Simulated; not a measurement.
Reactions of molybdenum dichloride dioxide.

Calculated with an electronic-structure code (gas phase, PBE0-D4/def2-TZVP geometries, no zero-point term in ΔE). CCSD(T)/CBS is the MP2 limit (def2-TZVPP, def2-QZVPP) plus CCSD(T) − MP2 in def2-TZVPP, frozen cores. def2 core potentials past Kr. For Ge, Mo outer-core shells are correlated without core-valence functions, which leaves a few kJ/mol of doubt a bond. Scalar relativity is left out up to krypton. One conformer a species, not always the lowest.

Task: Order these by ΔE at CCSD(T)/CBS, lowest first. (Estimate.)
A. molybdenum dichloride dioxide + `N[CH](O)[GeH3]` → `[NH2][Mo](=[O])(=[O])[Cl]` + `O[CH](Cl)[GeH3]`
B. molybdenum dichloride dioxide + `F[Si]1(F)[CH2][AlH]1` → `[O]=[Mo](=[O])([F])[Cl]` + `F[Si]1(Cl)[CH2][AlH]1`
C. molybdenum dichloride dioxide + `[OH][Ge][OH]` → `[O]=[Mo](=[O])([OH])[Cl]` + `[OH][Ge][Cl]`

Result: C (-13.9 kJ/mol), A (+24.9 kJ/mol), B (+51.2 kJ/mol).

Largest T1 diagnostic: 0.024, for `[O]=[Mo](=[O])([OH])[Cl]`.

Wall times of runs on species here: CCSD(T)/def2-TZVPP single point (10 runs), 18 s to 3.4 min each. They ran on 2 to 4 threads of various Arm Neoverse and Intel Xeon processors (where recorded). Some shared hosts; development build.
